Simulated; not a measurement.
Reactions of FH8NSi3, SMILES `N[SiH2][SiH](F)[SiH3]`.

Gas-phase electronic energies from the program, PBE0-D4/def2-TZVP geometries. CCSD(T)/CBS adds triple-zeta CCSD(T) − MP2 to the extrapolated MP2 energy (def2 sets, frozen cores). This one scheme is used for every species. def2 core potentials past Kr. For Br, Ge, In, Te outer-core shells are correlated without core-valence functions, which leaves a few kJ/mol of doubt a bond. Scalar relativity is left out up to krypton. Each species was taken in one conformer, which may not be the lowest. Close contacts that the SMILES don't draw, and that count in the energies: In···N 2.39 Å in `N[SiH2][NH][InH2]`.

| reaction | CCSD(T)/CBS(def2) (kcal/mol) |
| --- | --- |
| `N[SiH2][SiH](F)[SiH3]` + H₂S → `N[SiH2][SiH](F)S` + SiH₄ | -18.4 |
| `N[SiH2][SiH](F)[SiH3]` + `[NH2][InH2]` → `N[SiH2][NH][InH2]` + `F[SiH2][SiH3]` | -26.7 |
| `N[SiH2][SiH](F)[SiH3]` + `[NH2][GeH2][NH2]` → `N[SiH2][NH][GeH2][NH2]` + `F[SiH2][SiH3]` | -20.7 |
| `N[SiH2][SiH](F)[SiH3]` + `O[SiH](Br)O[SiH3]` → `[SiH3]O[SiH](Br)O[SiH3]` + `N[SiH2][SiH2]F` | ? |
| `N[SiH2][SiH](F)[SiH3]` + `O=C[TeH]` → `O=C[Te][SiH3]` + `N[SiH2][SiH2]F` | -15.1 |
| `N[SiH2][SiH](F)[SiH3]` + `[OH][Ge][OH]` → `[OH][Ge][O][SiH3]` + `N[SiH2][SiH2]F` | -26.0 |
| `N[SiH2][SiH](F)[SiH3]` + `[AlH2][SH]` → `N[SiH2][S][AlH2]` + `F[SiH2][SiH3]` | -20.1 |
| `N[SiH2][SiH](F)[SiH3]` + `OC=S` → `F[SiH]([SiH3])OC=S` + `N[SiH3]` | ? |
| `N[SiH2][SiH](F)[SiH3]` + H₂O → `O[SiH](F)[SiH3]` + `N[SiH3]` | -27.2 |
| `N[SiH2][SiH](F)[SiH3]` + HCl → `F[SiH]([SiH3])[SiH2]Cl` + NH₃ | ? |

Question: Fill in the missing values. (Best estimate.)

Answer: The calculation gave: `N[SiH2][SiH](F)[SiH3]` + `O[SiH](Br)O[SiH3]` → `[SiH3]O[SiH](Br)O[SiH3]` + `N[SiH2][SiH2]F`: -25.6 kcal/mol; `N[SiH2][SiH](F)[SiH3]` + `OC=S` → `F[SiH]([SiH3])OC=S` + `N[SiH3]`: -24.5 kcal/mol; `N[SiH2][SiH](F)[SiH3]` + HCl → `F[SiH]([SiH3])[SiH2]Cl` + NH₃: -13.2 kcal/mol.

Largest T1 diagnostic: 0.018, for `OC=S`.

Wall times of runs on species here (2 to 14 atoms): PBE0-D4/def2-TZVP relaxation (26 runs), 0.6 s to 7.6 min each on 2 to 4 threads, plus one NVIDIA H100 GPU for 2 of the runs; PBE0-D4/def2-TZVP vibrational analysis (20 runs), 0.8 s to 5 min each on 2 to 4 threads. They ran on various AMD EPYC, Arm Neoverse and Intel Xeon processors (where recorded). Some hosts and some GPUs were shared, so the times are rough. The program was a development build.
